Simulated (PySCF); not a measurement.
Highest occupied level (eV) of eight silicon and germanium compounds: PBE beside r2SCAN, computed with PySCF for isolated molecules in the bases named; differences from unrounded values. The eight are the first of their class met in an unordered collection, after screening for sound electronic states; none was chosen by its value. Each molecule has one DFT geometry for both levels.

```json
[
 {"molecule": "C3H6O2Si, SMILES O[SiH2][C@@H]1C=CO1", "basis": "def2-TZVP", "r2SCAN": "-5.81"},
 {"molecule": "GeH7NSi, SMILES [SiH3][NH][GeH3]", "basis": "def2-TZVPD", "r2SCAN": "-6.21"},
 {"molecule": "C2H3ClF2Si, SMILES F/C=C\\[Si@H](F)Cl", "basis": "def2-TZVP", "r2SCAN": "-7.39"},
 {"molecule": "dichloro(silyloxy)silane (Cl₂H₄OSi₂), SMILES [SiH3]O[SiH](Cl)Cl", "basis": "def2-TZVP", "r2SCAN": "-8.09"},
 {"molecule": "CH₉ClOSi₃, SMILES C[Si@@H](Cl)[SiH2][SiH2]O", "basis": "def2-TZVP", "r2SCAN": "-6.83"},
 {"molecule": "CHF₂NOSi, SMILES N([SiH](F)F)=C=O", "basis": "def2-TZVP", "r2SCAN": "-8.46"},
 {"molecule": "C3H6GeO, SMILES [CH3][Ge@H]1[CH]=C[O]1", "basis": "def2-TZVP", "r2SCAN": "-5.41"},
 {"molecule": "C3H9NSi2, SMILES N#C[C@@H]([SiH3])C[SiH3]", "basis": "def2-TZVP", "r2SCAN": "-7.42"}
]
```

### Question
Estimate the PBE values and say how PBE differs from r2SCAN over the set. (Estimate from the structure and the level; the computed values follow.)

### Answer

```json
[
 {"molecule": "C3H6O2Si, SMILES O[SiH2][C@@H]1C=CO1", "PBE": "-5.61", "difference": "0.20"},
 {"molecule": "GeH7NSi, SMILES [SiH3][NH][GeH3]", "PBE": "-5.94", "difference": "0.27"},
 {"molecule": "C2H3ClF2Si, SMILES F/C=C\\[Si@H](F)Cl", "PBE": "-7.12", "difference": "0.26"},
 {"molecule": "dichloro(silyloxy)silane (Cl₂H₄OSi₂), SMILES [SiH3]O[SiH](Cl)Cl", "PBE": "-7.71", "difference": "0.38"},
 {"molecule": "CH₉ClOSi₃, SMILES C[Si@@H](Cl)[SiH2][SiH2]O", "PBE": "-6.56", "difference": "0.26"},
 {"molecule": "CHF₂NOSi, SMILES N([SiH](F)F)=C=O", "PBE": "-8.12", "difference": "0.34"},
 {"molecule": "C3H6GeO, SMILES [CH3][Ge@H]1[CH]=C[O]1", "PBE": "-5.20", "difference": "0.22"},
 {"molecule": "C3H9NSi2, SMILES N#C[C@@H]([SiH3])C[SiH3]", "PBE": "-7.18", "difference": "0.24"}
]
```
PBE lies below r2SCAN in 0 and above it in 8 of the eight; the mean signed difference is 0.27 and the largest 0.38 eV.
